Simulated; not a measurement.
Md LIX, 43 electrons, occupied as [Kr] 4d7.

All-electron calculation, scalar-relativistic Kohn-Sham, PBEsol, spin-polarised, spherical densities, finite nucleus; open shells are filled with parallel spins first (spin-orbit coupling, left out, can overturn this in heavy ions); Fermi nuclear charge, rms radius 5.89 fm (estimated from 0.836 A^(1/3) + 0.57 fm). Program: a radial shooting solver on a logarithmic mesh with Libxc functionals.

Energy parts (hartree):
| part | energy |
|---|---|
| total | -33006.0668 |
| kinetic | 41114.3107 |
| electron-nucleus | -79974.4090 |
| Hartree | 6272.6693 |
| exchange-correlation | -418.6377 |

Orbitals (lengths in bohr, moments of r in powers of bohr; <r^-3> diverges for s and p1/2):
orbital  occ.  eigenvalue (hartree)  <r^-3>      <r>
1s up       1             -5489.098       -  0.01181
1s down     1             -5489.092       -  0.01181
2s up       1             -1159.825       -  0.04950
2s down     1             -1159.646       -  0.04950
2p up       3             -951.5630   71460  0.04749
2p down     3             -951.4018   71480  0.04749
3s up       1             -385.5079       -   0.1271
3s down     1             -385.4047       -   0.1271
3p up       3             -328.4388   18450   0.1330
3p down     3             -328.3261   18450   0.1329
3d up       5             -286.9117    1866   0.1213
3d down     5             -286.7512    1866   0.1213
4s up       1             -175.5514       -   0.2575
4s down     1             -175.1460       -   0.2575
4p up       3             -155.0380    6202   0.2744
4p down     3             -154.6411    6194   0.2745
4d up       5             -138.5930   620.1   0.2736
4d down     2             -138.1922   619.7   0.2738

The highest occupied level is 4d down at -3760.4 eV. The density falls to 0.001 e/bohr^3 at r = 0.78 bohr.

Cost: the calculation behind this took 0.18 s (wall time) on one thread (processor not recorded).
